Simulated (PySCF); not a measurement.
C₃H₉GaO₃.
Numbering: `[CH3:1][O:2][Ga:3]([O:4][CH3:5])[O:6][CH3:7]` (hydrogens: H8, H9, H10 on C1; H11, H12, H13 on C5; H14, H15, H16 on C7)

Cartesian coordinates in Å at the GFN2-xTB level; atoms count from 1:
```
atom  x, y, z in Å
C1    -0.8099    2.7703    0.0797
O2     0.1781    1.7620    0.2120
Ga3    0.0172    0.0145   -0.0002
O4     1.3997   -1.0594    0.2319
C5     2.7441   -0.7668    0.5715
O6    -1.5571   -0.6597   -0.4339
C7    -1.9395   -2.0062   -0.6557
H8    -1.7898    2.3620   -0.1765
H9    -0.8866    3.3053    1.0294
H10   -0.4962    3.4617   -0.7063
H11    2.8936    0.2872    0.8136
H12    3.0131   -1.3717    1.4411
H13    3.3864   -1.0322   -0.2716
H14   -2.7908   -2.2286   -0.0073
H15   -1.1335   -2.7100   -0.4381
H16   -2.2366   -2.1194   -1.7010
```

The closed-shell ground state was solved at several levels (PySCF, density fitting, gas phase). Relativistic effects, spin–orbit coupling among them, are left out although an element past zinc is present.

| level | basis functions | total energy (Eh) | HOMO (eV) | LUMO (eV) | gap (eV) | dipole (D) |
| --- | --- | --- | --- | --- | --- | --- |
| B3LYP/pcJ-1 (pcSseg-1 on Ga) | 293 | -2270.1752 | -7.41 | -0.83 | 6.58 | 0.05 |
| PBE0/pcSseg-1 | 188 | -2269.4213 | -7.67 | -0.53 | 7.14 | 0.08 |

**Question.** What might B3LYP/def2-SVPD (239 basis functions) give for the same quantities?

**Answer.** Total energy -2269.8750 Eh, HOMO -7.59 eV, LUMO -1.15 eV, gap 6.44 eV, dipole 0.05 D.

**Question.** Over all these levels, which gives the widest orbital gap and which the narrowest?

**Answer.** PBE0/pcSseg-1 (global hybrid, 25 % exact exchange) has the widest, 7.14 eV, and B3LYP/def2-SVPD (global hybrid, 20 % exact exchange) the narrowest, 6.44 eV. Functional and basis both differ between the two, so the spread mixes both effects.

**Question.** How far do the dipole and the HOMO energy spread over the levels?

**Answer.** The dipole runs from 0.05 to 0.08 D (mean 0.06 D) and the HOMO from -7.67 to -7.41 eV.

One conformer stands for the species.

Run times: 3 timed runs behind this (inputs of 16 atoms) took 27 to 52 s of wall time each, on one thread (processor not recorded). Of these: PBE0/pcSseg-1 NMR shielding, 27 s; TDDFT B3LYP/def2-SVPD, 41 s. This isn't a like-for-like benchmark.
